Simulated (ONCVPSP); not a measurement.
uranium (U): variants of one ONCV potential

Base potential:

| Item | Value |
| --- | --- |
| Element | U (Z = 92) |
| Generator | ONCVPSP 4.0.1 |
| Type | optimised norm-conserving Vanderbilt (ONCV) |
| Functional | PBE |
| Relativity | scalar-relativistic |
| Frozen core | [Xe] 4f14 5d10 |
| Valence charge | 14 |
| Reference configuration | 5f3 6s2 6p6 6d1 7s1.5 (charge +0.5) |
| Partial waves | 6s+7s: rc 2.25 bohr, ncon 4, nbas 8, qcut 6 1/bohr, 3 projectors, debl 3.8 Ha; 6p: rc 2.45 bohr, ncon 4, nbas 7, qcut 6 1/bohr, 2 projectors, debl 3.4 Ha; 6d: rc 3.80 bohr, ncon 5, nbas 10, qcut 4 1/bohr, 2 projectors, debl 1.9 Ha; 5f: rc 1.20 bohr, ncon 4, nbas 9, qcut 8.7 1/bohr, 2 projectors, debl 2.7 Ha |
| Local potential | polynomial inside 0.80 bohr (lpopt 3, dvloc0 0 Ha) |
| Core correction | polynomial model core, fcfact 0.75 |

All-electron outer shells of the reference configuration (PBE, scalar-relativistic, ld1.x):

```csv
shell,level (eV),outermost node (bohr),outermost maximum (bohr)
5d,-101.87,0.43,0.80
6s,-50.76,0.78,1.35
6p,-26.14,0.89,1.61
7s,-6.68,1.75,3.42
5f,-6.23,0.44,1.05
6d,-4.99,1.07,2.38
```

Cutoffs, loose and tight: the cutoffs (Ha) at which the residual kinetic energy of the hardest occupied pseudo-wave falls to 1 and 0.1 mHa per electron. They do not see the model core or the augmentation charge, which bear on the density cutoff. Test errors are all-electron minus pseudo excitation energies from the reference, over the configurations 5f3 6s2 6p6 6d1 7s2; 5f3 6s2 6p6 6d1 7s1; 5f3 6s2 6p6 6d1 7s0; 5f4 6s2 6p6 6d0 7s1. A dash means not determined; rows that change the core or the reference have their own tests.

A true bound ghost makes a file unfit for plane-wave use even where its test errors are small: the radial tests pick states by their node count and pass the ghost by.

```
      change    outcome  cutoff, loose  cutoff, tight  bound ghosts  GHOST(+) flags above zero  largest test error (meV)
        base  generated         195 Ha         244 Ha       s, p, d                       s, f                       -96
 f: qcut 5.5  generated         245 Ha         311 Ha       s, p, d                       s, f                       -89
 f: qcut 7.3  generated         234 Ha         284 Ha       s, p, d                       s, f                       -93
 f: qcut 8.5  generated         207 Ha         247 Ha       s, p, d                       s, f                       -96
  f: qcut 10  generated          51 Ha         209 Ha       s, p, d                       s, f                      -102
f: qcut 11.1  generated          54 Ha          64 Ha       s, p, d                          s                      -102
f: qcut 12.5  generated          59 Ha          68 Ha       s, p, d                          s                      -103
```

Reading the sweep of the qcut of the f channel (base included, trends over the rows without a ghost): Bound ghosts are found at 5.5, 7.3, 8.5, 8.7, 10, 11.1, 12.5 1/bohr. Every judged row has one, so this setting neither creates nor removes them.

Cost: 7 timed runs behind this took 8.1 to 11 s of wall time each (median 9.5 s), on one thread (processor not recorded).
